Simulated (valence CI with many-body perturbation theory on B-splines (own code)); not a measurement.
Values are calculated unless marked as measured or tabulated.
At45+ in three bases

Method: valence CI with perturbative core correlation (CI+MBPT): four valence electrons over a frozen Dirac-Fock core [Kr], radial functions for each j: 7 s, 7 p, 8 d, 6 f, 4 g, 1 h, with the one-electron correlation potential Σ1, the two-electron term Σ2, the three-electron term Σ3, Breit, model QED; selected CI, second order for the rest, scaled by the run's own slope (own B-spline code, finite nucleus).

The last digits are not significant, and no measured levels were compared; by estimate large intervals hold to a few tenths of a per cent, small ones and those within an open d or f shell to about a per cent. Only levels of the ground parity were solved; by the run's estimate the other parity begins above the list, which can be wrong where configurations are misplaced.

The reference run has the lowest level (4d3/2^4) J=0 and an ionisation energy of 2374.75 eV. Its largest variational space holds 18477 state functions.

Levels are named by their leading jj configuration (3d3/2^4 stands for four electrons in 3d with j = 3/2), which in mixed levels can hold well under half, so a name can repeat and another be missing. Letters in brackets count levels of one name in rising energy.

Changed runs:
A. basis 6 s, 6 p, 5 d, 5 f, 1 g
B. basis 5 s, 5 p, 4 d, 4 f

Excitation energies of the reference run in cm⁻¹, and shifts in cm⁻¹:

```csv
Level,Reference,A,B
(4d3/2^3 4d5/2) J=1,273456,-250,-518
(4d3/2^3 4d5/2) J=4,322507,-23,+244
(4d3/2^3 4d5/2) J=2,331947,-107,+293
(4d3/2^3 4d5/2) J=3,344035,-67,+428
(4d3/2^2 4d5/2^2) J=0 [a],581083,-272,-613
(4d3/2^2 4d5/2^2) J=2 [a],581835,-276,-281
(4d3/2^2 4d5/2^2) J=4 [a],594790,-244,-286
(4d3/2^2 4d5/2^2) J=3 [a],599482,-284,-233
(4d3/2^2 4d5/2^2) J=5,617149,-139,+156
(4d3/2^2 4d5/2^2) J=6,631212,-50,+416
(4d3/2^2 4d5/2^2) J=1,633184,-140,+370
(4d3/2^2 4d5/2^2) J=3 [b],645391,-74,+649
Ionisation energy (eV),2374.75,-0.07,-0.15
```

Timing: 3 timed runs behind this took 46 to 77 s of wall time each, on one thread of Arm Neoverse N1. The hosts were shared with other jobs, which can slow a run.
